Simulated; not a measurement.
Calculated with an electronic-structure code (gas phase, PBE0-D4/def2-TZVP geometries, no zero-point term in ΔE). CCSD(T)/CBS adds triple-zeta CCSD(T) − MP2 to the extrapolated MP2 energy (def2 sets, frozen cores). Functionals use def2-TZVPP. B3LYP here is the variant with VWN-RPA as its local correlation; programs differ in this. For Ge outer-core shells are correlated without core-valence functions, which leaves a few kJ/mol of doubt a bond. Scalar relativity is left out up to krypton. Each species was taken in one conformer, which may not be the lowest.

Consider the redistribution: `O[SiH](O)C[SiH2]Cl` + `C[O][GeH]([OH])[OH]` → `O[SiH](O)C[SiH](O)Cl` + `C[O][GeH2][OH]`.

`O[SiH](O)C[SiH2]Cl`:

Cartesian coordinates in Å:
```
O 0.774 -1.369 -1.230
Si 1.304 -0.155 -0.255
O 1.475 1.276 -1.033
C 0.017 -0.071 1.088
Si -1.740 0.050 0.503
Cl -1.904 1.584 -0.891
H 1.297 -1.583 -2.003
H 2.659 -0.448 0.269
H 0.661 1.697 -1.326
H 0.086 -0.980 1.699
H 0.239 0.779 1.741
H -2.197 -1.189 -0.162
H -2.671 0.409 1.601
```

`C[O][GeH]([OH])[OH]`:

Cartesian coordinates in Å:
```
C 0.571 -1.617 -0.461
O 0.534 -0.557 0.469
Ge -0.072 1.031 -0.021
O 0.083 1.979 1.455
O -1.769 0.966 -0.494
H 1.005 -2.486 0.038
H -0.431 -1.885 -0.815
H 1.194 -1.379 -1.332
H 0.678 1.602 -1.225
H 0.562 1.485 2.126
H -2.354 0.861 0.261
```

`O[SiH](O)C[SiH](O)Cl`:

```xyz
14

O    -0.179    1.737    1.514
Si    0.653    1.218    0.207
O     1.765    0.044    0.589
C    -0.437    0.379   -1.044
Si   -0.975   -1.318   -0.515
O     0.310   -2.276   -0.239
Cl   -2.094   -1.064    1.225
H    -0.837    1.130    1.867
H     1.353    2.420   -0.299
H     2.443    0.271    1.228
H    -1.311    1.009   -1.238
H     0.114    0.272   -1.986
H    -1.865   -2.018   -1.460
H     1.059   -1.803    0.150
```

`C[O][GeH2][OH]`:

Z-matrix (Å, degrees):
```
C
O 1 1.407
H 1 1.098 2 112.0
H 1 1.092 2 108.1 3 -118.9
H 1 1.099 2 112.4 3 122.1
Ge 2 1.776 1 119.4 3 -72.7
O 6 1.764 2 105.5 1 -162.4
H 6 1.545 2 107.2 1 -42.3
H 6 1.534 2 112.1 1 83.2
H 7 0.960 6 112.2 2 49.5
```

```tsv
level	ΔE (kJ/mol)	difference from CCSD(T)/CBS
PBE-D4	-66.6	-1.4
r2SCAN-D4	-68.3	-3.1
PBE0-D4	-67.2	-2.0
B3LYP-D4	-68.3	-3.1
ωB97X-V	-64.2	1.0
ωB97M-V	-68.7	-3.5
B2PLYP	-64.3	0.9
PBE	-64.5	0.7
r2SCAN	-67.8	-2.6
PBE0	-65.5	-0.3
B3LYP	-64.9	0.3
HF/def2-TZVPP	-57.5	7.7
MP2/def2-TZVPP	-63.6	1.6
SCS-MP2/def2-TZVPP	-60.4	4.8
CCSD/def2-TZVPP	-61.8	3.4
CCSD(T)/def2-TZVPP	-62.4	2.8
HF/def2-QZVPP	-58.1	7.1
MP2/def2-QZVPP	-65.4	-0.2
SCS-MP2/def2-QZVPP	-62.1	3.1
HF/CBS(def2)	-58.1	7.1
MP2/CBS(def2)	-66.4	-1.2
CCSD/CBS(def2)	-64.5	0.7
CCSD(T)/CBS	-65.2	0
```

Largest T1 diagnostic among the species: 0.012.

In def2-TZVPP, CCSD(T) changes the Hartree–Fock value by −4.9 kJ/mol (the triples alone add −0.6 kJ/mol) and MP2 changes it by −6.0 kJ/mol. The D4 term adds −3.4 kJ/mol with B3LYP and −1.8 kJ/mol with PBE0; it sums over pairs of atoms, weighted by their polarisabilities, and B3LYP, whose exchange is more repulsive, gets the larger term.

CCSD(T)/CBS has its own doubt, a few kJ/mol and more with outer-core shells, so smaller differences from it don't rank the levels.

Wall times of runs on species here (10 to 14 atoms): PBE-D4/def2-TZVPP single point (4 runs), 1.4 to 11 s each on 2 to 4 threads, plus one NVIDIA H100 GPU for 2 of the runs; B3LYP-D4/def2-TZVPP single point (4 runs), 2.8 to 14 s each on 2 to 4 threads, plus one NVIDIA H100 GPU for 2 of the runs; wB97X-V/def2-TZVPP single point (4 runs), 2.8 to 14 s each on 2 to 4 threads, plus one NVIDIA H100 GPU for 2 of the runs; wB97M-V/def2-TZVPP single point (4 runs), 3.9 to 18 s each on 2 to 4 threads, plus one NVIDIA H100 GPU for 2 of the runs; CCSD(T)/def2-TZVPP single point (4 runs), 6 s to 6.3 min each on 2 to 4 threads, plus one NVIDIA H100 GPU for 2 of the runs; PBE0-D4/def2-TZVP vibrational analysis (2 runs), 73 s to 3.4 min each on 4 threads. They ran on AMD EPYC 7R13 or Arm Neoverse V1 (where recorded). Some hosts and some GPUs were shared, so the times are rough. The program was a development build.
